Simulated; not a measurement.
Reactions of AlFH2S2, SMILES `[F][Al]([SH])[SH]`.

Calculated with an electronic-structure code (gas phase, PBE0-D4/def2-TZVP geometries, no zero-point term in ΔE). CBS: MP2 limit from def2 TZ/QZ plus the TZ coupled-cluster correction, frozen cores. This one scheme is used for every species, atoms too. Functionals use def2-TZVPP. Open shells (•) are unrestricted, without spin–orbit coupling. Spin–orbit coupling would lower the free atoms: a little for Al, F, S. For Br outer-core shells are correlated without core-valence functions, so the limit isn't a true one: a few kJ/mol of doubt a bond, and 10 to 20 or more in all where bonds break to atoms. Scalar relativity is left out up to krypton. One conformer a species, not always the lowest. Close contacts that the SMILES don't draw, and that count in the energies: H···Al 2.02 Å in `B[NH][Al]([F])[SH]`.

```tsv
reaction	PBE0-D4 (kJ/mol)	r2SCAN-D4 (kJ/mol)	MP2/CBS(def2) (kJ/mol)	HF/CBS(def2) (kJ/mol)	CCSD(T)/CBS(def2) (kJ/mol)
`[F][Al]([SH])[SH]` + NH₃ → `[NH2][Al]([F])[SH]` + H₂S	26	23	22	13	21
`[F][Al]([SH])[SH]` + H₂ → `[F][AlH][SH]` + H₂S	91	97	100	70	91
`[F][Al]([SH])[SH]` + `BN` → `B[NH][Al]([F])[SH]` + H₂S	46	42	43	53	40
`[F][Al]([SH])[SH]` → `[SH][Al][SH]`• + F•	628	640	695	495	664
`[F][Al]([SH])[SH]` + CH₃OH → `C[O][Al]([F])[SH]` + H₂S	-13	-20	-20	-32	-21
`[F][Al]([SH])[SH]` + NH₃ → `[NH2][Al]([SH])[SH]` + H–F	90	97	90	104	92
`[F][Al]([SH])[SH]` + H₂S → `[SH][Al]([SH])[SH]` + H–F	61	72	63	89	68
`[F][Al]([SH])[SH]` + HCl → `[F][Al]([SH])[Cl]` + H₂S	-44	-47	-48	-59	-48
`[F][Al]([SH])[SH]` + HBr → `[F][Al]([SH])[Br]` + H₂S	-45	-46	-51	-58	-49
`[F][Al]([SH])[SH]` → Al• + F• + 2 H• + 2 S•	1982	2022	2074	1460	2016
```

Largest T1 diagnostic: 0.018, for Al•.

Wall-clock times of runs on species here (2 to 9 atoms): PBE0-D4/def2-TZVPP single point (18 runs), 0.05 to 30 s each; PBE0-D4/def2-TZVP vibrational analysis (16 runs), 0.15 s to 2.8 min each. They ran on 2 to 4 threads of various AMD EPYC, Arm Neoverse and Intel Xeon processors (where recorded). Some hosts were shared with other jobs. The program was a development build.
